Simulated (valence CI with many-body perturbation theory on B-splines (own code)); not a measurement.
Results of a calculation; reference values are marked as such.
**Level structure of Bh²⁵⁺**

Level of theory: configuration interaction combined with many-body perturbation theory (CI+MBPT): four valence electrons over a frozen Dirac-Fock core [Xe] 4f14 5d10, a basis of 8 s, 8 p, 9 d, 9 f, 6 g, 3 h, 2 i functions for each j, with the one-electron correlation potential Σ1 (screened to all orders), the two-electron term Σ2, the three-electron term Σ3, Breit, model QED; selected single and double excitations, second order for the rest (own B-spline code, finite nucleus).

No measured levels were compared; by estimate terms of the open shell hold to a few per cent of their energy, and close levels can change places; configurations with another count of f electrons can be misplaced by thousands of cm⁻¹. Core correlation moves these levels by up to 21000 cm⁻¹, and in measured spectra 5 to 20 % of such shifts remained as error; rates that hang on mixing are uncertain with them. The start configuration was taken from a lighter ion of the sequence.

Levels 46 to 66 of 66, with energies above the lowest level, (5f5/2^2 6s^2) J=4. "Leading %" is the weight of the configuration and term that name the level; weights of strongly mixed levels are sums over their largest components and can fall short. In the jj column 3d3/2^4 stands for four electrons in 3d with j = 3/2.

| No. | Configuration | Term | J | E (cm⁻¹) | Leading % | g | Second component | Leading jj |
| --- | --- | --- | --- | --- | --- | --- | --- | --- |
| 46 | 5f3 6s | 5I° | 7 | 112790 | 37 | 1.083 | 28 % 5f3 6s 3K° | 5f5/2 5f7/2^2 6s (71 %) |
| 47 | 5f3 6s | 3H° | 4 | 114910 | 44 | 0.966 | 27 % 5f3 6s 3G° | 5f5/2^2 5f7/2 6s (85 %) |
| 48 | 5f4 | 5I | 4 | 118340 | 29 | 0.975 | 23 % 5f4 3G | 5f5/2^3 5f7/2 (86 %) |
| 49 | 5f3 6s | 3I° | 6 | 118400 | 42 | 1.010 | 25 % 5f3 6s 3K° | 5f5/2 5f7/2^2 6s (88 %) |
| 50 | 5f4 | 5F | 1 | 120310 | 65 | 0.222 | 30 % 5f4 3D | 5f5/2^3 5f7/2 (97 %) |
| 51 | 5f4 | 5I | 6 | 121420 | 45 | 0.990 | 35 % 5f4 3K | 5f5/2^3 5f7/2 (80 %) |
| 52 | 5f3 6s | 3H° | 5 | 122330 | 42 | 1.151 | 23 % 5f3 6s 5F° | 5f5/2 5f7/2^2 6s (91 %) |
| 53 | 5f3 6s | 5F° | 4 | 124240 | 34 | 1.160 | 22 % 5f3 6s 1G° | 5f5/2 5f7/2^2 6s (87 %) |
| 54 | 5f2 6s2 | 3P | 2 | 124580 | 47 | 1.221 | 44 % 5f2 6s2 1D | 5f7/2^2 6s^2 (96 %) |
| 55 | 5f3 6s | 5I° | 8 | 124640 | 47 | 1.121 | 39 % 5f3 6s 3L° | 5f5/2 5f7/2^2 6s (60 %) |
| 56 | 5f4 | 3K | 7 | 126480 | 37 | 1.005 | 32 % 5f4 3L | 5f5/2^3 5f7/2 (90 %) |
| 57 | 5f4 | 3G | 3 | 126480 | 40 | 0.992 | 31 % 5f4 5F | 5f5/2^3 5f7/2 (96 %) |
| 58 | 5f4 | 5G | 2 | 127230 | 43 | 0.742 | 15 % 5f4 5F | 5f5/2^3 5f7/2 (96 %) |
| 59 | 5f4 | 5G | 3 | 129220 | 43 | 1.046 | 26 % 5f4 3F | 5f5/2^3 5f7/2 (97 %) |
| 60 | 5f3 6s | 3H° | 6 | 129320 | 50 | 1.123 | 30 % 5f3 6s 3I° | 5f5/2 5f7/2^2 6s (91 %) |
| 61 | 5f4 | 3P | 0 | 129330 | 53 |  | 37 % 5f4 5D | 5f5/2^4 (90 %) |
| 62 | 5f4 | 3M | 8 | 129730 | 29 | 1.015 | 24 % 5f4 3K | 5f5/2^3 5f7/2 (94 %) |
| 63 | 5f3 6s | 3D° | 2 | 130080 | 33 | 1.370 | 24 % 5f3 6s 5S° | 5f5/2 5f7/2^2 6s (84 %) |
| 64 | 5f3 6s | 3D° | 3 | 130700 | 32 | 1.107 | 24 % 5f3 6s 3G° | 5f5/2 5f7/2^2 6s (93 %) |
| 65 | 5f3 6s | 5D° | 4 | 131410 | 54 | 1.296 | 19 % 5f3 6s 3F° | 5f5/2 5f7/2^2 6s (62 %) |
| 66 | 5f4 | 3P | 2 | 133840 | 30 | 1.402 | 28 % 5f4 5S | 5f5/2^3 5f7/2 (89 %) |

Where two levels of one J and parity lie close, their mixing, g and order are uncertain.

The calculation behind this took 8 min on one thread of Arm Neoverse V1. The host was shared with other jobs, which can slow a run.
